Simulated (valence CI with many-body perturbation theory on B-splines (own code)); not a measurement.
Hyperfine factors and g values of Hs102+

Computed by valence CI with perturbative core correlation (CI+MBPT): four valence electrons over a frozen Dirac-Fock core [He], a basis of 11 s, 11 p, 10 d, 8 f, 5 g, 2 h functions for each j, with the one-electron correlation potential Σ1 (screened to all orders), the two-electron term Σ2, the three-electron term Σ3, Breit, model QED; selected single and double excitations, second order for the rest, scaled by the run's own slope (own B-spline code, finite nucleus).

The last digits are not significant, and no measured levels were compared; by estimate large intervals hold to a few tenths of a per cent, small ones and those within an open d or f shell to about a per cent. Among the levels kept, up to 1400 cm⁻¹ of a level comes from second order outside the variational space, and about a tenth of that is noise between levels of different J, which matters for small intervals.

A/g_I is the dipole constant over the nuclear g factor μ/I (μ in nuclear magnetons, uniformly magnetised nucleus), B/Q the quadrupole constant per barn. Both hold the static response of the core; the bare values leave it out. Large factors of s and p1/2 electrons are usually good to 5 to 10 %; those of open d and f shells near neutrality can be off by tens of per cent, and small factors of p3/2, d and f electrons come from cancelling terms and can be off by a factor of two or in sign, in half-filled shells by more. B is blank for J = 1/2, where it vanishes, and for nearly pure S terms. Energies count from the lowest level. Levels with J = 0 are left out.

Levels are named by their leading jj configuration (3d3/2^4 stands for four electrons in 3d with j = 3/2), which in mixed levels can hold well under half, so a name can repeat and another be missing. Letters in brackets count levels of one name in rising energy.

| Level | E (eV) | g | A/g_I (MHz) | A/g_I bare | B/Q (MHz/b) | B/Q bare |
| --- | --- | --- | --- | --- | --- | --- |
| (2s^2 2p1/2 2p3/2) J=1 | 9157 | 1.432 | -1.59e+07 | -1.58e+07 | 3240000 | 3240000 |
| (2s^2 2p1/2 2p3/2) J=2 | 9168 | 1.076 | 2.18e+07 | 2.18e+07 | 6350000 | 6360000 |
| (2s 2p1/2^2 2p3/2) J=2 | 9710 | 1.417 | 5.16e+07 | 5.12e+07 | 6380000 | 6390000 |
| (2s 2p1/2^2 2p3/2) J=1 | 9866 | 1.092 | -4.58e+07 | -4.52e+07 | 3400000 | 3400000 |
| (2s^2 2p3/2^2) J=2 | 18432 | 1.251 | 3000000 | 3050000 | 129000 | 130000 |
| (2s 2p1/2 2p3/2^2) J=2 [a] | 18845 | 1.507 | 3.31e+07 | 3.28e+07 | 406000 | 407000 |
| (2s 2p1/2 2p3/2^2) J=3 | 18884 | 1.238 | 4.82e+07 | 4.79e+07 | -13700 | -13800 |
| (2s 2p1/2 2p3/2^2) J=2 [b] | 19063 | 0.992 | -4650000 | -4360000 | -288000 | -288000 |
| (2s 2p1/2 2p3/2^2) J=1 [a] | 19065 | 1.272 | -5.76e+07 | -5.70e+07 | -1670000 | -1680000 |
| (2s 2p1/2 2p3/2^2) J=1 [b] | 19071 | 1.212 | 1.31e+08 | 1.30e+08 | 1340000 | 1340000 |
| (2p1/2^2 2p3/2^2) J=2 | 19649 | 1.255 | 2820000 | 2960000 | 126000 | 126000 |
| (2s^2 2p1/2 3s) J=1 | 27381 | 1.245 | 6.82e+07 | 6.79e+07 | -28900 | -28900 |
| (2s^2 2p1/2 3p1/2) J=1 | 27526 | 0.576 | 5.16e+07 | 5.15e+07 | -6490 | -6490 |
| (2s 2p1/2^2 3s) J=1 | 27903 | 1.923 | 1.28e+08 | 1.27e+08 | 5040 | 5040 |
| (2s 2p1/2^2 3p1/2) J=1 | 28070 | 1.255 | 1.11e+08 | 1.10e+08 | -9060 | -9070 |
| (2s 2p3/2^3) J=2 | 28237 | 1.403 | 5.21e+07 | 5.17e+07 | -6570000 | -6570000 |
| (2s 2p3/2^3) J=1 | 28392 | 1.102 | -4.63e+07 | -4.57e+07 | -3080000 | -3090000 |
| (2p1/2 2p3/2^3) J=1 | 28880 | 1.432 | -1.62e+07 | -1.60e+07 | -3240000 | -3250000 |
| (2p1/2 2p3/2^3) J=2 | 28890 | 1.073 | 2.19e+07 | 2.19e+07 | -6610000 | -6620000 |
| (2s^2 2p1/2 3p3/2) J=2 | 30278 | 1.108 | 2.04e+07 | 2.04e+07 | 2140000 | 2140000 |
| (2s^2 2p1/2 3p3/2) J=1 | 30281 | 1.488 | -1.85e+07 | -1.84e+07 | 1080000 | 1080000 |
| (2s^2 2p1/2 3d3/2) J=2 | 30382 | 0.707 | 2.01e+07 | 2.01e+07 | 417000 | 419000 |
| (2s^2 2p1/2 3d3/2) J=1 | 30409 | 0.820 | -1.91e+07 | -1.90e+07 | 208000 | 209000 |
| (2s 2p1/2^2 3p3/2) J=2 | 30803 | 1.446 | 4.98e+07 | 4.94e+07 | 2120000 | 2130000 |
| (2s 2p1/2^2 3p3/2) J=1 | 30819 | 1.148 | -4.85e+07 | -4.79e+07 | 1090000 | 1090000 |
| (2s 2p1/2^2 3d3/2) J=1 | 30911 | 0.480 | -4.90e+07 | -4.86e+07 | 201000 | 202000 |
| (2s 2p1/2^2 3d3/2) J=2 | 30913 | 1.050 | 5.00e+07 | 4.96e+07 | 397000 | 398000 |
| (2s^2 2p1/2 3d5/2) J=3 | 30971 | 1.063 | 1.33e+07 | 1.33e+07 | 379000 | 381000 |
| (2s^2 2p1/2 3d5/2) J=2 | 30971 | 1.274 | -1.24e+07 | -1.24e+07 | 331000 | 333000 |
| (2s 2p1/2^2 3d5/2) J=3 | 31484 | 1.289 | 3.33e+07 | 3.30e+07 | 373000 | 375000 |
| (2s 2p1/2^2 3d5/2) J=2 | 31508 | 1.043 | -3.29e+07 | -3.26e+07 | 300000 | 301000 |

Cost: a run of the calculation behind this needed 1.7 min of wall time on one thread of Arm Neoverse V2. The host was shared with other jobs, which can slow a run.
